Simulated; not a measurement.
Relaxation of a periodic cell of 13 atoms, W$_{4}$S$_{9}$ (surface 2H-WS2 monolayer, adsorbate S), to a largest force component of 0.03 eV/Å in at most 60 steps.

Computed with an electronic-structure code, DFT PBE, scalar-relativistic, plane waves, PAW. Settings: PAW set soft_1, cutoff 420 eV, k mesh 3x3x1, gaussian smearing 0.05 eV, spin collinear.

```xyz
13
Lattice="6.3600 0.0000 0.0000 -3.1800 5.5079 0.0000 0.0000 0.0000 16.1500" Properties=species:S:1:pos:R:3:forces:R:3
W 0.000 0.000 2.575 -0.34 0.20 -0.75
S 1.590 0.918 4.150 0.00 0.51 -1.10
S 1.590 0.918 1.000 0.00 0.00 0.09
W -1.590 2.754 2.575 0.00 -0.40 -0.75
S 0.000 3.672 4.150 0.44 -0.25 -1.10
S 0.000 3.672 1.000 0.00 0.00 0.09
W 3.180 0.000 2.575 0.34 0.20 -0.75
S 4.770 0.918 4.150 0.00 0.00 0.12
S 4.770 0.918 1.000 0.00 0.00 -0.01
W 1.590 2.754 2.575 0.00 0.00 -1.09
S 3.180 3.672 4.150 -0.44 -0.25 -1.10
S 3.180 3.672 1.000 0.00 0.00 0.09
S 1.590 -0.918 5.280 0.00 0.00 6.23
```

Where does it end, and by what steps?

It converged. The force dipped under the threshold on the way, but the program's further checks kept it going. Limits of this set-up: coarse k mesh, slab without dipole correction, a typed lattice constant that wasn't relaxed here. After 7 steps the energy has fallen by 2.380 eV; S13 moved furthest, 0.82 Å.

```tsv
step	energy less start (eV)	largest force component (eV/Å)	accepted
0	0.0000	6.234	yes
1	-1.0970	4.260	yes
2	-1.8382	2.672	yes
3	-2.2419	1.133	yes
4	-2.3577	0.412	yes
5	-2.3787	0.194	yes
6	-2.3798	0.010	yes
7	-2.3798	0.010	yes
```

```xyz
13
Lattice="6.3600 0.0000 0.0000 -3.1800 5.5079 0.0000 0.0000 0.0000 16.1500" Properties=species:S:1:pos:R:3
W -0.001 0.001 2.500
S 1.590 0.866 4.082
S 1.590 0.930 0.932
W -1.590 2.753 2.500
S -0.045 3.698 4.082
S 0.010 3.666 0.932
W 3.181 0.001 2.500
S 4.770 0.918 4.088
S 4.770 0.918 0.922
W 1.590 2.754 2.528
S 3.225 3.698 4.082
S 3.170 3.666 0.932
S 1.590 -0.918 6.102
```

Whether the end is a true minimum wasn't checked by a vibrational analysis.

Time of the run: 81 s on 4 threads of Arm Neoverse V1 (shared host), peak memory 1.2 GiB.
